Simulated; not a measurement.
One change: `[OH][AlH][CH2]N[SiH3]` becomes `OCCN[SiH3]`.

PBE0-D4/def2-TZVP geometries, multiplicity 1. Each molecule was computed in one conformer, which needn't be the lowest.

| property | `[OH][AlH][CH2]N[SiH3]` |
| --- | --- |
| size of the dipole moment (ωB97M-V/def2-TZVPP) / D | 3.23 |
| LUMO energy (B3LYP/def2-TZVPP) / eV | -0.81 |
| HOMO energy (PBE/def2-TZVPP) / eV | -5.66 |
| HOMO energy (ωB97M-V/def2-TZVPP) / eV | -9.28 |
| LUMO energy (ωB97M-V/def2-TZVPP) / eV | 1.08 |
| HOMO energy (B3LYP/def2-TZVPP) / eV | -6.76 |

(1) Give the same properties after the change, and the shifts. (An estimate is asked.)

Answers

(1) The calculation gave: 
```tsv
property	`OCCN[SiH3]`	shift
size of the dipole moment (ωB97M-V/def2-TZVPP) / D	1.88	-1.35
LUMO energy (B3LYP/def2-TZVPP) / eV	0.19	1.00
HOMO energy (PBE/def2-TZVPP) / eV	-5.43	0.23
HOMO energy (ωB97M-V/def2-TZVPP) / eV	-9.12	0.16
LUMO energy (ωB97M-V/def2-TZVPP) / eV	1.98	0.90
HOMO energy (B3LYP/def2-TZVPP) / eV	-6.57	0.19
```

With PBE0 the HOMO rises by 0.20 eV and the LUMO rises by 1.11 eV, so the gap widens by about 0.91 eV. PBE moves the HOMO by 0.23 eV and ωB97M-V by 0.16 eV. Dipoles are sizes alone; their direction can turn.

B3LYP here is the variant with VWN-RPA as its local correlation; programs differ in this.

Positive LUMOs are unbound, so they and the gaps depend on the basis.

Wall-clock times of runs on species here (13 to 14 atoms): PBE0-D4/def2-TZVPP single point (2 runs), 4 to 4.6 s each; B97M-V/def2-TZVPP single point, 12 s; wB97M-V/def2-TZVPP single point (2 runs), 15 to 18 s each; PBE0-D4/def2-TZVP relaxation (2 runs), 45 to 68 s each; PBE0-D4/def2-TZVP vibrational analysis, 3.7 min. They ran on 4 threads of Arm Neoverse V1. The hosts were shared, and the program was a development build.
